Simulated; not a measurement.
Starting geometry of a relaxation: [trisilane]+ (intended: bonds 8 H–Si, 2 Si–Si), all coordinates scaled by 0.88.

```xyz
11

Si     1.6172     0.6303    -0.0366
Si     0.1601    -0.7941    -0.0903
Si    -1.7321    -0.0604     0.1014
H      2.8208     0.1874    -0.1561
H      1.4554     1.4958    -0.9785
H      1.5827     1.2884     1.0717
H      0.3811    -1.6827     0.8272
H      0.2561    -1.4788    -1.1867
H     -2.0002     0.7832    -0.8361
H     -1.8729     0.5757     1.2140
H     -2.6682    -0.9447     0.0700
```
Charge +1, spin multiplicity 2.

Question: Describe the outcome of relaxing it with PBE-D3(BJ)/def2-TZVP, unrestricted as run.

Answer: After 11 energy evaluations the energy has fallen by 158.9 kcal/mol and the intended bonds are there. The end point (C2v): first-order saddle, 68i cm⁻¹. The lowest imaginary mode moves mainly H9, H10, H5, H6, H4 and H11 (a twist of the two SiH3 groups). The symmetry of the start probably held the run here.
Displaced along the imaginary mode, the structure relaxes by a further 0.18 kcal/mol and now the bonds are those of the previous point (now against before: another conformation, H–Si–Si–Si torsions 43/81/161° against 63/180°). The end point (C2): minimum.

Final geometry:
```xyz
11

Si     1.5023     0.8361     0.0705
Si     0.2544    -1.2623    -0.1435
Si    -1.7094     0.1915     0.0463
H      2.7737     0.2853    -0.5032
H      0.8608     1.8809    -0.7682
H      1.5240     1.1150     1.5288
H      0.4798    -2.1659     1.0162
H      0.3417    -1.9099    -1.4797
H     -1.8996     0.7486    -1.3169
H     -1.4807     1.1945     1.1179
H     -2.6471    -0.9136     0.4318
```

At the end point <S²> = 0.75. Bonds are judged by distance (1.2 times the sum of covalent radii, 1.32 for bridging hydrogen, 1.5 where pieces are held stiffly; atoms across a flat four-ring of two O, N, S or halogen bridges, and doubly bridged s-block atoms, are not joined).
